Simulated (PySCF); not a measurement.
PySCF job for acetylene (C₂H₂), SMILES C#C, CAM-B3LYP/def2-TZVPD. Geometry optimised at PBE-D3(BJ)/def2-TZVPD.

```python
import numpy as np
from pyscf import gto, scf, dft, lo
from pyscf.data import radii
from pyscf.prop.polarizability import rks as pol

mol = gto.M(
    atom='''
    C     0.00000000    0.00000000    0.60402492
    C     0.00000000    0.00000000   -0.60402492
    H     0.00000000    0.00000000    1.67524624
    H     0.00000000    0.00000000   -1.67524624
    ''',
    basis='def2-TZVPD',
    charge=0,
    spin=0,
    symmetry=True,
    max_memory=2000,
    verbose=4,
)
mf = dft.RKS(mol, xc='cam-b3lyp').density_fit(auxbasis='def2-universal-jkfit')
mf.grids.level = 3
mf.conv_tol = 1e-10
mf.max_cycle = 100
mf.kernel()
mf.analyze()

# [left out here: the lines that compute and print the populations, bond orders and multipoles]
```

Log of the run:

```
PySCF version 2.14.0

[INPUT] verbose = 4
[INPUT] num. atoms = 4
[INPUT] num. electrons = 14
[INPUT] charge = 0
[INPUT] spin (= nelec alpha-beta = 2S) = 0
[INPUT] symmetry True subgroup None
[INPUT] Mole.unit = angstrom
[INPUT] Symbol           X                Y                Z      unit          X                Y                Z       unit  Magmom
[INPUT]  1 C      0.000000000000   0.000000000000   0.604024920000 AA    0.000000000000   0.000000000000   1.141441671212 Bohr   0.0
[INPUT]  2 C      0.000000000000   0.000000000000  -0.604024920000 AA    0.000000000000   0.000000000000  -1.141441671212 Bohr   0.0
[INPUT]  3 H      0.000000000000   0.000000000000   1.675246240000 AA    0.000000000000   0.000000000000   3.165756584807 Bohr   0.0
[INPUT]  4 H      0.000000000000   0.000000000000  -1.675246240000 AA    0.000000000000   0.000000000000  -3.165756584807 Bohr   0.0

nuclear repulsion = 24.6414365338676
point group symmetry = Dooh
symmetry origin: [0. 0. 0.]
symmetry axis x: [1. 0. 0.]
symmetry axis y: [0. 1. 0.]
symmetry axis z: [0. 0. 1.]
num. orbitals of irrep A1g = 18
num. orbitals of irrep E1gx = 9
num. orbitals of irrep E1gy = 9
num. orbitals of irrep A1u = 18
num. orbitals of irrep E1uy = 9
num. orbitals of irrep E1ux = 9
num. orbitals of irrep E2gx = 4
num. orbitals of irrep E2gy = 4
num. orbitals of irrep E3gx = 1
num. orbitals of irrep E3gy = 1
num. orbitals of irrep E2uy = 4
num. orbitals of irrep E2ux = 4
num. orbitals of irrep E3uy = 1
num. orbitals of irrep E3ux = 1
number of shells = 36
number of NR pGTOs = 126
number of NR cGTOs = 92
basis = def2-TZVPD
ecp = {}


[settings echo left out]
init E= -77.3846132344702
HOMO (E1ux) = -0.339910754687597  LUMO (E1gy) = -0.00516460331039384  gap/eV = 9.10891
cycle= 1 E= -77.2950435846437  delta_E= 0.0896  |g|= 0.265  |ddm|= 3.79
HOMO (E1ux) = -0.313603955989902  LUMO (A1g) = 0.0464870885016069  gap/eV = 9.79858
cycle= 2 E= -77.3058015816044  delta_E= -0.0108  |g|= 0.174  |ddm|= 0.859
HOMO (E1ux) = -0.364152887304163  LUMO (A1g) = 0.0432123505993687  gap/eV = 11.08497
cycle= 3 E= -77.3133919975258  delta_E= -0.00759  |g|= 0.015  |ddm|= 0.224
HOMO (E1ux) = -0.360046055163004  LUMO (A1g) = 0.0437775769613964  gap/eV = 10.98860
cycle= 4 E= -77.3134543153237  delta_E= -6.23e-05  |g|= 0.00192  |ddm|= 0.214
HOMO (E1ux) = -0.36031844065941  LUMO (A1g) = 0.0437275693410726  gap/eV = 10.99465
cycle= 5 E= -77.313455440902  delta_E= -1.13e-06  |g|= 0.00012  |ddm|= 0.0157
HOMO (E1ux) = -0.360287477781071  LUMO (A1g) = 0.0437279465758422  gap/eV = 10.99382
cycle= 6 E= -77.3134554487093  delta_E= -7.81e-09  |g|= 1.88e-05  |ddm|= 0.00161
HOMO (E1ux) = -0.360290179753219  LUMO (A1g) = 0.0437276719232322  gap/eV = 10.99389
cycle= 7 E= -77.3134554489143  delta_E= -2.05e-10  |g|= 1.62e-06  |ddm|= 0.000147
HOMO (E1ux) = -0.360290298929492  LUMO (A1g) = 0.0437276269749951  gap/eV = 10.99389
cycle= 8 E= -77.3134554489159  delta_E= -1.63e-12  |g|= 1.05e-07  |ddm|= 3.52e-05
HOMO (E1ux) = -0.360290289319284  LUMO (A1g) = 0.0437276236624875  gap/eV = 10.99389
Extra cycle  E= -77.3134554489157  delta_E= 2.13e-13  |g|= 2.27e-08  |ddm|= 1e-06
converged SCF energy = -77.3134554489157
**** SCF Summaries ****
Total Energy =                         -77.313455448915732
Nuclear Repulsion Energy =              24.641436533867648
One-electron Energy =                 -151.691656797228433
Two-electron Energy =                   49.736764814445053
Two-electron Coulomb Energy =           61.177570525936531
DFT Exchange-Correlation Energy =      -11.440805711491482
HOMO-LUMO gap [eV] =                    10.993887389141747
Wave-function symmetry id = 0
occupancy for each irrep:    A1g E1gx E1gy  A1u E1uy E1ux E2gx E2gy E3gx E3gy E2uy E2ux E3uy E3ux
                               3    0    0    2    1    1    0    0    0    0    0    0    0    0
**** MO energy ****
MO #1 (A1g #1), energy= -10.2595341020491 occ= 2
MO #2 (A1u #1), energy= -10.257067965748 occ= 2
MO #3 (A1g #2), energy= -0.835649964621641 occ= 2
MO #4 (A1u #2), energy= -0.642366592778334 occ= 2
MO #5 (A1g #3), energy= -0.569138518660981 occ= 2
MO #6 (E1uy #1), energy= -0.360290289319284 occ= 2
MO #7 (E1ux #1), energy= -0.360290289319284 occ= 2
MO #8 (A1g #4), energy= 0.0437276236624875 occ= 0
MO #9 (A1u #3), energy= 0.0569278825548025 occ= 0
MO #10 (E1gx #1), energy= 0.0622877221994287 occ= 0
MO #11 (E1gy #1), energy= 0.0622877221994287 occ= 0
MO #12 (A1g #5), energy= 0.109933844279453 occ= 0
MO #13 (A1u #4), energy= 0.16820754024247 occ= 0
MO #14 (E1uy #2), energy= 0.178499650411132 occ= 0
MO #15 (E1ux #2), energy= 0.178499650411132 occ= 0
MO #16 (E2gx #1), energy= 0.225420125710865 occ= 0
MO #17 (E2gy #1), energy= 0.225420125710865 occ= 0
MO #18 (E1gx #2), energy= 0.239038242957681 occ= 0
MO #19 (E1gy #2), energy= 0.239038242957681 occ= 0
MO #20 (A1g #6), energy= 0.256531568377724 occ= 0
MO #21 (A1u #5), energy= 0.263666431240559 occ= 0
MO #22 (A1g #7), energy= 0.309010566905854 occ= 0
MO #23 (E2uy #1), energy= 0.32727142503547 occ= 0
MO #24 (E2ux #1), energy= 0.32727142503547 occ= 0
MO #25 (A1u #6), energy= 0.336950276573702 occ= 0
MO #26 (E1uy #3), energy= 0.346337465303467 occ= 0
MO #27 (E1ux #3), energy= 0.346337465303467 occ= 0
MO #28 (E1gx #3), energy= 0.364472588795474 occ= 0
MO #29 (E1gy #3), energy= 0.364472588795474 occ= 0
MO #30 (E1uy #4), energy= 0.500196186445544 occ= 0
MO #31 (E1ux #4), energy= 0.500196186445544 occ= 0
MO #32 (A1g #8), energy= 0.514346181210424 occ= 0
MO #33 (A1u #7), energy= 0.558363727557925 occ= 0
MO #34 (E1gx #4), energy= 0.659245641178084 occ= 0
MO #35 (E1gy #4), energy= 0.659245641178084 occ= 0
MO #36 (A1g #9), energy= 0.661802275713374 occ= 0
MO #37 (A1u #8), energy= 0.672711934523186 occ= 0
MO #38 (A1g #10), energy= 0.746689337993985 occ= 0
MO #39 (E2gx #2), energy= 0.828533925450771 occ= 0
MO #40 (E2gy #2), energy= 0.828533925450771 occ= 0
MO #41 (A1u #9), energy= 0.906025702205618 occ= 0
MO #42 (E1uy #5), energy= 0.971526878684708 occ= 0
MO #43 (E1ux #5), energy= 0.971526878684708 occ= 0
MO #44 (A1u #10), energy= 1.04170353336934 occ= 0
MO #45 (E2uy #2), energy= 1.0925538790394 occ= 0
MO #46 (E2ux #2), energy= 1.0925538790394 occ= 0
MO #47 (E1gx #5), energy= 1.2102738762484 occ= 0
MO #48 (E1gy #5), energy= 1.2102738762484 occ= 0
MO #49 (A1g #11), energy= 1.40781805862184 occ= 0
MO #50 (E1uy #6), energy= 1.5177024756838 occ= 0
MO #51 (E1ux #6), energy= 1.5177024756838 occ= 0
MO #52 (A1u #11), energy= 1.69642490995358 occ= 0
MO #53 (A1g #12), energy= 1.76833479993402 occ= 0
MO #54 (E1gx #6), energy= 1.88040505221178 occ= 0
MO #55 (E1gy #6), energy= 1.88040505221178 occ= 0
MO #56 (A1u #12), energy= 1.89860196396305 occ= 0
MO #57 (E1uy #7), energy= 2.06129055354243 occ= 0
MO #58 (E1ux #7), energy= 2.06129055354243 occ= 0
MO #59 (A1g #13), energy= 2.0893844044623 occ= 0
MO #60 (A1u #13), energy= 2.38388178445585 occ= 0
MO #61 (E1gx #7), energy= 2.52389952723048 occ= 0
MO #62 (E1gy #7), energy= 2.52389952723048 occ= 0
MO #63 (E2gx #3), energy= 2.57604480661921 occ= 0
MO #64 (E2gy #3), energy= 2.57604480661921 occ= 0
MO #65 (E3uy #1), energy= 2.59622711606392 occ= 0
MO #66 (E3ux #1), energy= 2.59622711606392 occ= 0
MO #67 (A1g #14), energy= 2.7470832992372 occ= 0
MO #68 (E1uy #8), energy= 2.85870034340452 occ= 0
MO #69 (E1ux #8), energy= 2.85870034340452 occ= 0
MO #70 (A1u #14), energy= 2.92339582313755 occ= 0
MO #71 (A1g #15), energy= 2.99890783508792 occ= 0
MO #72 (E3gx #1), energy= 3.00367902579132 occ= 0
MO #73 (E3gy #1), energy= 3.00367902579132 occ= 0
MO #74 (E1gx #8), energy= 3.12892944544075 occ= 0
MO #75 (E1gy #8), energy= 3.12892944544075 occ= 0
MO #76 (E2gx #4), energy= 3.15714195380987 occ= 0
MO #77 (E2gy #4), energy= 3.15714195380987 occ= 0
MO #78 (E2uy #3), energy= 3.24192448736722 occ= 0
MO #79 (E2ux #3), energy= 3.24192448736722 occ= 0
MO #80 (A1u #15), energy= 3.31926478739799 occ= 0
MO #81 (E2uy #4), energy= 3.6512580229312 occ= 0
MO #82 (E2ux #4), energy= 3.6512580229312 occ= 0
MO #83 (A1g #16), energy= 3.80037184644531 occ= 0
MO #84 (E1uy #9), energy= 3.93775050339574 occ= 0
MO #85 (E1ux #9), energy= 3.93775050339574 occ= 0
MO #86 (A1u #16), energy= 4.79306111174243 occ= 0
MO #87 (E1gx #9), energy= 4.81623008693331 occ= 0
MO #88 (E1gy #9), energy= 4.81623008693331 occ= 0
MO #89 (A1u #17), energy= 5.07426076964646 occ= 0
MO #90 (A1g #17), energy= 5.54965699963759 occ= 0
MO #91 (A1g #18), energy= 22.2549270638693 occ= 0
MO #92 (A1u #18), energy= 22.8728217806441 occ= 0
 ** Mulliken pop on meta-lowdin orthogonal AOs  **
 ** Mulliken pop  **
pop of  0 C 1s            1.99988
pop of  0 C 2s            1.00146
pop of  0 C 3s            0.00526
pop of  0 C 4s            0.00071
pop of  0 C 5s            0.00026
pop of  0 C 6s            0.00004
pop of  0 C 2px           0.99789
pop of  0 C 2py           0.99789
pop of  0 C 2pz           1.15354
pop of  0 C 3px           0.00012
pop of  0 C 3py           0.00012
pop of  0 C 3pz           0.00496
pop of  0 C 4px           0.00062
pop of  0 C 4py           0.00062
pop of  0 C 4pz           0.00192
pop of  0 C 3dxy          0.00000
pop of  0 C 3dyz          0.00043
pop of  0 C 3dz^2         0.00339
pop of  0 C 3dxz          0.00043
pop of  0 C 3dx2-y2       0.00000
pop of  0 C 4dxy          0.00000
pop of  0 C 4dyz          0.00031
pop of  0 C 4dz^2         0.00050
pop of  0 C 4dxz          0.00031
pop of  0 C 4dx2-y2       0.00000
pop of  0 C 5dxy          0.00000
pop of  0 C 5dyz          0.00000
pop of  0 C 5dz^2         0.00061
pop of  0 C 5dxz          0.00000
pop of  0 C 5dx2-y2       0.00000
pop of  0 C 4f-3          0.00000
pop of  0 C 4f-2          0.00000
pop of  0 C 4f-1          0.00033
pop of  0 C 4f+0          0.00328
pop of  0 C 4f+1          0.00033
pop of  0 C 4f+2          0.00000
pop of  0 C 4f+3          0.00000
pop of  1 C 1s            1.99988
pop of  1 C 2s            1.00146
pop of  1 C 3s            0.00526
pop of  1 C 4s            0.00071
pop of  1 C 5s            0.00026
pop of  1 C 6s            0.00004
pop of  1 C 2px           0.99789
pop of  1 C 2py           0.99789
pop of  1 C 2pz           1.15354
pop of  1 C 3px           0.00012
pop of  1 C 3py           0.00012
pop of  1 C 3pz           0.00496
pop of  1 C 4px           0.00062
pop of  1 C 4py           0.00062
pop of  1 C 4pz           0.00192
pop of  1 C 3dxy          0.00000
pop of  1 C 3dyz          0.00043
pop of  1 C 3dz^2         0.00339
pop of  1 C 3dxz          0.00043
pop of  1 C 3dx2-y2       0.00000
pop of  1 C 4dxy          0.00000
pop of  1 C 4dyz          0.00031
pop of  1 C 4dz^2         0.00050
pop of  1 C 4dxz          0.00031
pop of  1 C 4dx2-y2       0.00000
pop of  1 C 5dxy          0.00000
pop of  1 C 5dyz          0.00000
pop of  1 C 5dz^2         0.00061
pop of  1 C 5dxz          0.00000
pop of  1 C 5dx2-y2       0.00000
pop of  1 C 4f-3          0.00000
pop of  1 C 4f-2          0.00000
pop of  1 C 4f-1          0.00033
pop of  1 C 4f+0          0.00328
pop of  1 C 4f+1          0.00033
pop of  1 C 4f+2          0.00000
pop of  1 C 4f+3          0.00000
pop of  2 H 1s            0.81239
pop of  2 H 2s            0.00604
pop of  2 H 3s            0.00370
pop of  2 H 2px           0.00023
pop of  2 H 2py           0.00023
pop of  2 H 2pz           0.00108
pop of  2 H 3px           0.00006
pop of  2 H 3py           0.00006
pop of  2 H 3pz           0.00097
pop of  3 H 1s            0.81239
pop of  3 H 2s            0.00604
pop of  3 H 3s            0.00370
pop of  3 H 2px           0.00023
pop of  3 H 2py           0.00023
pop of  3 H 2pz           0.00108
pop of  3 H 3px           0.00006
pop of  3 H 3py           0.00006
pop of  3 H 3pz           0.00097
 [note: PySCF takes these on meta-Lowdin orbitals]
 ** Mulliken atomic charges  **
charge of    0C =     -0.17523
charge of    1C =     -0.17523
charge of    2H =      0.17523
charge of    3H =      0.17523
Dipole moment(X, Y, Z, Debye):  0.00000,  0.00000,  0.00000
Mulliken charges [-0.272 -0.272  0.272  0.272] spin [0. 0. 0. 0.]
lowdin charges [-0.0163 -0.0163  0.0163  0.0163] spin [0. 0. 0. 0.]
meta_lowdin charges [-0.1752 -0.1752  0.1752  0.1752] spin [0. 0. 0. 0.]
IAO charges [-0.204 -0.204  0.204  0.204] spin [0. 0. 0. 0.]
bond order C1-C2: Mayer 2.124, Wiberg (Lowdin) 3.034
bond order C1-H3: Mayer 1.086, Wiberg (Lowdin) 1.001
bond order C2-H3: Mayer -0.183, Wiberg (Lowdin) 0.330
bond order C1-H4: Mayer -0.183, Wiberg (Lowdin) 0.330
bond order C2-H4: Mayer 1.086, Wiberg (Lowdin) 1.001
dipole / D [ 0.  0. -0.] traceless quadrupole (Buckingham) / D A [[-3.4052  0.      0.    ]
 [ 0.     -3.4052  0.    ]
 [ 0.      0.      6.8104]]
ESP charges [-0.2901 -0.2901  0.2901  0.2901]
Isotropic polarizability 23.4804976633
Polarizability anisotropy 12.578155271
```

Self-consistency was reached.
